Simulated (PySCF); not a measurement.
## C₆ coefficients of unlike pairs at PBE

Calculated with PySCF 2.14 from the dipole response of each species, C₆(A,B) = (3/π) ∫ α_A(iu) α_B(iu) du, in atomic units, from isotropic polarisabilities. For ions this is the dispersion term alone; charge-induced terms of lower order in 1/R come first.

```json
{"species": "Ge⁺", "configuration": "[Ar] 3d10 4s2 4p1 (2P)", "basis": "aug-cc-pVQZ-DK (8s7p5d3f2g)", "relativity": "spin-free X2C", "α (bohr³)": "18.92", "C₆ (like pair)": "108.1"}
{"species": "At³⁺", "configuration": "[Xe] 4f14 5d10 6s2 6p2 (3P)", "basis": "aug-cc-pVQZ-PP with ECP60MDF (7s7p5d3f2g)", "relativity": "core potential", "α (bohr³)": "11.24", "C₆ (like pair)": "75.68"}
{"species": "Bi", "configuration": "[Xe] 4f14 5d10 6s2 6p3 (4S)", "basis": "aug-cc-pV5Z-PP with ECP60MDF (8s8p6d4f3g2h)", "relativity": "core potential", "α (bohr³)": "55.65", "C₆ (like pair)": "673.0"}
{"species": "As", "configuration": "[Ar] 3d10 4s2 4p3 (4S)", "basis": "aug-cc-pVTZ-PP with one added diffuse shell each of s, d, f type with ECP10MDF (7s5p5d3f)", "relativity": "core potential", "α (bohr³)": "33.92", "C₆ (like pair)": "288.9"}
```

Q: Estimate C₆ for At³⁺ with Ge⁺.

A: The integral gives 85.78. The combination rule 2 C_A C_B / (C_A α_B/α_A + C_B α_A/α_B) gives 85.39 and the geometric mean 90.46.

No spin-orbit coupling is included, so At³⁺, Bi, close to jj coupling, stand for model states.

The other pairs:

| pair | C₆ |
| --- | --- |
| As, Ge⁺ | 176.1 |
| As, Bi | 439.8 |
| As, At³⁺ | 136.2 |
| Bi, Ge⁺ | 267.8 |
| Bi, At³⁺ | 207.1 |
